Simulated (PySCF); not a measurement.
A side-by-side comparison of computed properties.

First species: C4H11N.
Bonds: C1–C2, C2–C3, C3–N4, N4–C5. Hydrogens: H6, H7, H8 on C1; H9, H10 on C2; H11, H12 on C3; H13 on N4; H14, H15, H16 on C5.

Second species: C6H9NO.
SMILES: `CC1=C[C@H](NC=O)C1`

Levels: PBE0/def2-SVPD for dipole moment, HOMO energy, LUMO energy, HOMO–LUMO gap, static isotropic polarisability and electronic spatial extent ⟨r²⟩ about the centre of nuclear charge; TDDFT PBE0/def2-SVPD for lowest singlet excitation; TDA PBE0/def2-SVPD for lowest triplet excitation (Tamm–Dancoff); GFN2-xTB for rotational constant A and rotational constant C. Geometries: GFN2-xTB. Each species is one conformer at its optimised geometry, gas phase, non-relativistic unless stated; the electronic structure was computed with PySCF and density fitting.

Dipoles, sizes and rotational constants follow the conformer. The torsions of the flexible species, by atom-mapped SMILES:
- `[CH3:1][CH2:2][CH2:3][NH:4][CH3:5]`: C1–C2–C3–N4 174°, C2–C3–N4–C5 178°
- `[CH3:1][C:2]1=[CH:3][C@H:4]([NH:5][CH:6]=[O:7])[CH2:8]1`: C3–C4–N5–C6 136°, C4–N5–C6–O7 0°

**Question.** Which has the higher ⟨r²⟩?

**Answer.** The second: 1250 bohr² against 670 bohr², a difference of 580 bohr².

**Question.** Which has the higher T1 energy?

**Answer.** The first: 5.70 eV against 4.34 eV, a difference of 1.36 eV.

**Question.** Which has the higher dipole moment?

**Answer.** The second: 4.51 D against 0.91 D, a difference of 3.60 D.

**Question.** Which has the higher rotational constant C?

**Answer.** The first: 1.960 GHz against 0.946 GHz, a difference of 1.014 GHz.

**Question.** Which has the higher rotational constant A?

**Answer.** The first: 18.752 GHz against 7.655 GHz, a difference of 11.097 GHz.

**Question.** Which has the higher static isotropic polarisability?

**Answer.** The second: 82.4 au against 61.0 au, a difference of 21.4 au.

**Question.** Which has the higher HOMO energy?

**Answer.** The first: -6.38 eV against -7.09 eV, a difference of 0.71 eV.

**Question.** Which of the two has the higher LUMO energy, and by how much?

**Answer.** The first: 0.83 eV against 0.09 eV, a difference of 0.74 eV.

On the first: No computed singlet falls in the visible range (750 to 380 nm, 1.65 to 3.26 eV); S1 lies 2.66 eV above its blue end. The principal polarisabilities are 53.4, 57.5 and 72.2 au; their mean is the isotropic value.

On the second: The dipole equals about 15.0 × 10⁻³⁰ C·m (1 D = 3.33564 × 10⁻³⁰ C·m). The 6 singlets span 5.76 to 6.97 eV, and their oscillator strengths add up to 0.38.

Of two timed runs behind this (TDDFT PBE0/def2-SVPD; inputs of 16 to 17 atoms), the shorter needed 17 s of wall time and the longer 42 s, on one thread of Intel Xeon Platinum 8488C (where recorded). Some hosts were shared with other jobs, which can slow a run.
